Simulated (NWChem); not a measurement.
System: GaH2OCl3; SMILES of its parts O.[Cl][Ga]([Cl])[Cl]

The following NWChem deck was run.

```
start job
memory heap 200 mb stack 900 mb global 1100 mb
geometry units angstroms
  Ga     0.072754    -0.088360    -0.027333
  Cl     1.279690     1.245606    -1.128193
  Cl     0.658232    -0.579599     1.925959
  Cl    -1.311751    -1.269378    -1.070753
  O     -1.492193     1.471198     0.641878
  H     -2.111741     1.841887     0.003804
  H     -1.261469     2.139605     1.297226
end
basis spherical
  * library def2-svp
end
dft
  xc pbe0
  iterations 150
end
driver
  maxiter 120
end
task dft optimize
task dft freq
```

Parts of the log:

```
             Northwest Computational Chemistry Package (NWChem) 7.3.0
             --------------------------------------------------------

 C1  symmetry detected

                             Geometry "geometry" -> ""
                             -------------------------

 Output coordinates in angstroms (scale by  1.889725989 to convert to a.u.)

  No.       Tag          Charge          X              Y              Z
 ---- ---------------- ---------- -------------- -------------- --------------
    1 Ga                  31.0000    -0.01058136     0.00018283     0.15840393
    2 Cl                  17.0000     2.09239523    -0.00380281     0.31817283
    3 Cl                  17.0000    -1.02032429     1.82782738     0.35736242
    4 Cl                  17.0000    -1.02671047    -1.82414058     0.35767422
    5 O                    8.0000    -0.09452063    -0.00034271    -2.14855891
    6 H                    1.0000     0.15515149    -0.78859668    -2.64323861
    7 H                    1.0000     0.15790796     0.78764294    -2.64337292

 Effective nuclear repulsion energy (a.u.)     682.8239417177

                                Z-matrix (autoz)
                                --------

 Units are Angstrom for bonds and degrees for angles

[...]

      ----------------------
      Optimization converged
      ----------------------

  Step       Energy      Delta E   Gmax     Grms     Xrms     Xmax
  ---- ---------------- -------- -------- -------- -------- --------
@    9   -3380.55658440 -6.2D-08  0.00004  0.00001  0.00024  0.00047
                                     ok       ok       ok       ok

                                Z-matrix (autoz)
                                --------

 Units are Angstrom for bonds and degrees for angles

[...]

 Rotational Constants
 --------------------
 A=   0.052121 cm-1  (  0.074989 K)
 B=   0.050200 cm-1  (  0.072226 K)
 C=   0.035378 cm-1  (  0.050900 K)

 Temperature                      =   298.15K
 frequency scaling parameter      =   1.0000

 Zero-Point correction to Energy  =   18.155 kcal/mol  (  0.028931 au)
 Thermal correction to Energy     =   23.073 kcal/mol  (  0.036769 au)
 Thermal correction to Enthalpy   =   23.665 kcal/mol  (  0.037712 au)

 Total Entropy                    =   90.603 cal/mol-K
   - Translational                =   41.641 cal/mol-K (mol. weight = 191.8428)
   - Rotational                   =   29.232 cal/mol-K (symmetry #  =        1)
   - Vibrational                  =   19.729 cal/mol-K

 Cv (constant volume heat capacity) =   23.695 cal/mol-K
   - Translational                  =    2.979 cal/mol-K
   - Rotational                     =    2.979 cal/mol-K
   - Vibrational                    =   17.736 cal/mol-K

[normal modes left out]

 ----------------------------------------------------------------------------
 Normal Eigenvalue ||           Projected Infra Red Intensities
  Mode   [cm**-1]  || [atomic units] [(debye/angs)**2] [(KM/mol)] [arbitrary]
 ------ ---------- || -------------- ----------------- ---------- -----------
    1     -161.644 ||    0.048443           1.118        47.225      10.145
    2       -0.000 ||    0.003507           0.081         3.419       0.734
    3        0.000 ||    0.000199           0.005         0.194       0.042
    4        0.000 ||    0.000040           0.001         0.039       0.008
    5        0.000 ||    0.000008           0.000         0.008       0.002
    6        0.000 ||    0.000986           0.023         0.961       0.206
    7        0.000 ||    0.002287           0.053         2.230       0.479
    8      102.105 ||    0.014667           0.338        14.298       3.072
    9      120.994 ||    0.004139           0.095         4.035       0.867
   10      131.520 ||    0.008685           0.200         8.467       1.819
   11      149.054 ||    0.026267           0.606        25.606       5.501
   12      152.689 ||    0.006658           0.154         6.490       1.394
   13      341.494 ||    0.029043           0.670        28.313       6.082
   14      370.625 ||    0.003504           0.081         3.416       0.734
   15      434.297 ||    0.042787           0.987        41.711       8.960
   16      455.382 ||    0.077756           1.794        75.800      16.283
   17      479.288 ||    0.323428           7.462       315.294      67.730
   18      653.491 ||    0.033390           0.770        32.550       6.992
   19     1595.604 ||    0.097168           2.242        94.724      20.348
   20     3809.117 ||    0.105485           2.434       102.832      22.090
   21     3909.854 ||    0.174353           4.022       169.968      36.512
 ----------------------------------------------------------------------------

 ===============================================================================
      Negative Nuclear Hessian Mode    1  Eigenvalue =   -161.64 cm**(-1)
 -------------------------------------------------------------------------------
   Raw step length:  0.507 angstroms ;  The Raw step for this mode is:
    1 Ga                  31.0000    -0.00003299    -0.00773817     0.00000747
    2 Cl                  17.0000    -0.00001299    -0.00386649    -0.00004031
    3 Cl                  17.0000     0.00197211    -0.00008797    -0.01264289
    4 Cl                  17.0000    -0.00197625    -0.00008234     0.01266884
    5 O                    8.0000     0.00009599     0.01799156    -0.00002948
    6 H                    1.0000     0.30070508     0.19153017    -0.03873425
    7 H                    1.0000    -0.29937784     0.19221422     0.03918930

  Geometry after  100.0% step for mode  1; Step length =  0.507 angstroms
   Maximum component (any atom: x,y, or z) displacement:  0.568
    1 Ga                  31.0000    -0.04595181    -0.00774908    -0.01516557
    2 Cl                  17.0000     2.10254220    -0.00775815     0.18016713
    3 Cl                  17.0000    -1.04021902     1.86663677     0.33435636
    4 Cl                  17.0000    -1.05096657    -1.86302361     0.36043867
    5 O                    8.0000    -0.16891423     0.01795052    -2.09166631
    6 H                    1.0000     0.52816838    -0.58834556    -2.54454711
    7 H                    1.0000    -0.06996791     0.97102044    -2.46672152

  Geometry after -100.0% step for mode  1; Step length =  0.507 angstroms
   Maximum component (any atom: x,y, or z) displacement:  0.568
    1 Ga                  31.0000    -0.04588583     0.00772725    -0.01518051
    2 Cl                  17.0000     2.10256819    -0.00002516     0.18024775
    3 Cl                  17.0000    -1.04416325     1.86681270     0.35964214
    4 Cl                  17.0000    -1.04701407    -1.86285894     0.33510099
    5 O                    8.0000    -0.16910622    -0.01803259    -2.09160735
    6 H                    1.0000    -0.07324178    -0.97140589    -2.46707862
    7 H                    1.0000     0.52878776     0.58659200    -2.54510011

  Geometry after   50.0% step for mode  1; Step length =  0.254 angstroms
   Maximum component (any atom: x,y, or z) displacement:  0.284
    1 Ga                  31.0000    -0.04593532    -0.00388000    -0.01516930
    2 Cl                  17.0000     2.10254870    -0.00582490     0.18018728
    3 Cl                  17.0000    -1.04120508     1.86668075     0.34067780
    4 Cl                  17.0000    -1.04997845    -1.86298244     0.35410425
    5 O                    8.0000    -0.16896223     0.00895475    -2.09165157
    6 H                    1.0000     0.37781584    -0.68411064    -2.52517999
    7 H                    1.0000     0.07972100     0.87491333    -2.48631617

  Geometry after  -50.0% step for mode  1; Step length =  0.254 angstroms
   Maximum component (any atom: x,y, or z) displacement:  0.284
    1 Ga                  31.0000    -0.04590232     0.00385817    -0.01517678
    2 Cl                  17.0000     2.10256169    -0.00195841     0.18022759
    3 Cl                  17.0000    -1.04317719     1.86676872     0.35332069
    4 Cl                  17.0000    -1.04800220    -1.86290011     0.34143541
    5 O                    8.0000    -0.16905822    -0.00903681    -2.09162209
    6 H                    1.0000     0.07711076    -0.87564081    -2.48644574
    7 H                    1.0000     0.37909884     0.68269911    -2.52550546

  Geometry after   35.2% step for mode  1; Step length =  0.179 angstroms
   Maximum component (any atom: x,y, or z) displacement:  0.200
    1 Ga                  31.0000    -0.04593043    -0.00273442    -0.01517041
    2 Cl                  17.0000     2.10255062    -0.00525250     0.18019325
    3 Cl                  17.0000    -1.04149703     1.86669378     0.34254949
    4 Cl                  17.0000    -1.04968588    -1.86297025     0.35222872
    5 O                    8.0000    -0.16897644     0.00629123    -2.09164720
    6 H                    1.0000     0.33329875    -0.71246522    -2.51944568
    7 H                    1.0000     0.12404160     0.84645749    -2.49211784

  Geometry after  -35.2% step for mode  1; Step length =  0.179 angstroms
   Maximum component (any atom: x,y, or z) displacement:  0.200
    1 Ga                  31.0000    -0.04590721     0.00271259    -0.01517567
    2 Cl                  17.0000     2.10255977    -0.00253081     0.18022162
    3 Cl                  17.0000    -1.04288523     1.86675570     0.35144901
    4 Cl                  17.0000    -1.04829477    -1.86291230     0.34331093
    5 O                    8.0000    -0.16904401    -0.00637330    -2.09162645
    6 H                    1.0000     0.12162785    -0.84728623    -2.49218005
    7 H                    1.0000     0.33477824     0.71115496    -2.51970379

  Geometry after   17.6% step for mode  1; Step length =  0.089 angstroms
   Maximum component (any atom: x,y, or z) displacement:  0.100
    1 Ga                  31.0000    -0.04592463    -0.00137267    -0.01517173
    2 Cl                  17.0000     2.10255291    -0.00457207     0.18020034
    3 Cl                  17.0000    -1.04184408     1.86670926     0.34477437
    4 Cl                  17.0000    -1.04933810    -1.86295576     0.34999927
    5 O                    8.0000    -0.16899333     0.00312510    -2.09164202
    6 H                    1.0000     0.28038103    -0.74617047    -2.51262927
    7 H                    1.0000     0.17672576     0.81263186    -2.49901433

  Geometry after  -17.6% step for mode  1; Step length =  0.089 angstroms
   Maximum component (any atom: x,y, or z) displacement:  0.100
    1 Ga                  31.0000    -0.04591301     0.00135084    -0.01517436
    2 Cl                  17.0000     2.10255748    -0.00321123     0.18021453
    3 Cl                  17.0000    -1.04253818     1.86674022     0.34922413
    4 Cl                  17.0000    -1.04864254    -1.86292678     0.34554038
    5 O                    8.0000    -0.16902712    -0.00320717    -2.09163164
    6 H                    1.0000     0.17454558    -0.81358098    -2.49899646
    7 H                    1.0000     0.28209408     0.74498059    -2.51280730
```

Level: PBE0/def2-SVP. The optimisation ended at a saddle point (imaginary frequency).
